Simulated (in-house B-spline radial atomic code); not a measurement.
Spin-orbit splittings of orbital energies (j = l + 1/2 less j = l - 1/2) and ratios of mean radii (lower j over upper j) along the 5-electron series, configuration [He] 2s2 2p1. Computed with an all-electron radial atomic-structure program (B-spline basis): Dirac-Hartree-Fock, average of the configuration, finite nuclei.

For ions that NIST doesn't list, the configuration is carried over from the isoelectronic series.

```
   ion    Z  splitting of 2p (eV)  radius ratio of 2p
 Fm95+  100               6293.08             0.78415
 Md96+  101               6624.91             0.77861
 No97+  102               6973.23             0.77294
 Lr98+  103               7338.75             0.76716
 Rf99+  104               7722.72             0.76123
Db100+  105               8126.02             0.75518
Sg101+  106               8549.73             0.74898
Bh102+  107                     ?                   ?
Hs103+  108                     ?                   ?
Mt104+  109               9955.14             0.72953
Ds105+  110               10472.8             0.72274
Rg106+  111               11017.9             0.71578
Cn107+  112                     ?                   ?
Fl109+  114                 12833             0.69389
Mc110+  115               13505.2             0.68621
Lv111+  116                 14214             0.67836
Ts112+  117               14962.7             0.67029
Og113+  118               15753.9             0.66202
```

Task: Fill in the row of Bh102+.

Result: splitting of 2p (eV): 8995.02; radius ratio of 2p: 0.74265.

Task: Fill in the row of Hs103+.

Result: splitting of 2p (eV): 9463.25; radius ratio of 2p: 0.73616.

Task: Fill in the row of Cn107+.

Result: splitting of 2p (eV): 11591.6; radius ratio of 2p: 0.70866.

Task: With what power of Z does the column «splitting of 2p (eV)» change over this range?

Result: A fit of the logarithm of its size against log Z from Z = 100 to 118 has slope 5.54. An unscreened hydrogenic electron would give 4 at low Z; screening makes the apparent power larger near the neutral end, and relativity raises it again at high Z.

Run times: 18 timed runs behind this took 0.21 to 0.67 s of wall time each (median 0.39 s), on one thread (processor not recorded).
